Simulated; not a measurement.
Reactions of `N=[C](O)[GeH2][OH]`.

Isolated molecules relaxed with PBE0-D4/def2-TZVP; ΔE leaves out vibrations. CCSD(T)/CBS is the MP2 limit (def2-TZVPP, def2-QZVPP) plus CCSD(T) − MP2 in def2-TZVPP, frozen cores. This one scheme is used for every species. DFT in def2-TZVPP. def2 core potentials past Kr. For Ge, In, Te outer-core shells are correlated without core-valence functions, which leaves a few kJ/mol of doubt a bond. Scalar relativity is left out up to krypton. One conformer a species, not always the lowest.

```json
{"reaction": "`N=[C](O)[GeH2][OH]` + H₂ → `[OH][GeH3]` + `N=CO`", "CCSD(T)/CBS(def2) (kJ/mol)": "-36"}
{"reaction": "`N=[C](O)[GeH2][OH]` + `O[SiH3]` → `[OH][GeH2][O][SiH3]` + `N=CO`", "CCSD(T)/CBS(def2) (kJ/mol)": "-79"}
{"reaction": "`N=[C](O)[GeH2][OH]` + H₂Te → `[OH][GeH2][TeH]` + `N=CO`", "CCSD(T)/CBS(def2) (kJ/mol)": "-91"}
{"reaction": "`N=[C](O)[GeH2][OH]` + NH₃ → `[NH2][GeH2][OH]` + `N=CO`", "CCSD(T)/CBS(def2) (kJ/mol)": "?"}
{"reaction": "`N=[C](O)[GeH2][OH]` + `[OH][InH2]` → `N=C(O)[O][InH2]` + `[OH][GeH3]`", "CCSD(T)/CBS(def2) (kJ/mol)": "-4"}
```

Question: Fill in the missing values. (An estimate is asked.)

Answer: The calculation gave: `N=[C](O)[GeH2][OH]` + NH₃ → `[NH2][GeH2][OH]` + `N=CO`: -29.1 kJ/mol.

Largest T1 diagnostic: 0.017, for `[OH][InH2]`.

Wall-clock times of runs on species here (2 to 10 atoms): PBE0-D4/def2-TZVPP single point (12 runs), 0.05 to 3.7 s each on 2 to 4 threads; PBE0-D4/def2-TZVP vibrational analysis (10 runs), 0.15 s to 1.9 min each on 2 to 4 threads, plus one NVIDIA H100 GPU for one of the runs. They ran on various AMD EPYC, Arm Neoverse and Intel Xeon processors (where recorded). Some hosts and some GPUs were shared, and the program was a development build.
